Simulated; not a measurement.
All-electron atom: In III in [Ar] 3d10 4s2 4p5 4d10 5s2 (not the ground configuration). All-electron calculation, scalar-relativistic Kohn-Sham, r2SCAN, spin-polarised, spherical densities, finite nucleus; open shells are filled with parallel spins first (spin-orbit coupling, left out, can overturn this in heavy ions); meta-GGA in the generalised Kohn-Sham scheme; Fermi nuclear charge, rms radius 4.6156 fm. Program: a radial shooting solver on a logarithmic mesh with Libxc functionals.

Radial electron density D(r) = 4 pi r^2 rho(r):

```
   r/bohr * D(r) (the largest magnitude, 80, reaches the edge; | marks zero)
  0.00158 | *
 0.002091 |   *
 0.002789 |     *
  0.00372 |        *
 0.004961 |            *
 0.006617 |                   *
 0.008755 |                          *
  0.01168 |                                  *
  0.01558 |                                        *
  0.02077 |                                          *
  0.02749 |                                        *
  0.03666 |                                     *
  0.04889 |                                      *
  0.06521 |                                              *
  0.08698 |                                                      *
   0.1151 |                                                  *
   0.1535 |                                       *
   0.2047 |                                      *
   0.2731 |                                            *
   0.3613 |                                  *
   0.4819 |                *
   0.6427 |            *
   0.8572 |              *
    1.143 |         *
    1.513 |   *
    2.018 | *
    2.691 |*
    3.589 *
    4.749 *
    6.334 *
```

D(r) has 4 maxima, at r = 0.0208, 0.0920, 0.271, 0.804 bohr, and minima at 0.0410, 0.177, 0.598 bohr, inside which lie 2.00, 11.14, 29.05 electrons.

The calculation behind this needed 0.22 s of wall time on one thread of AMD EPYC 7R43. The host was shared with other jobs.
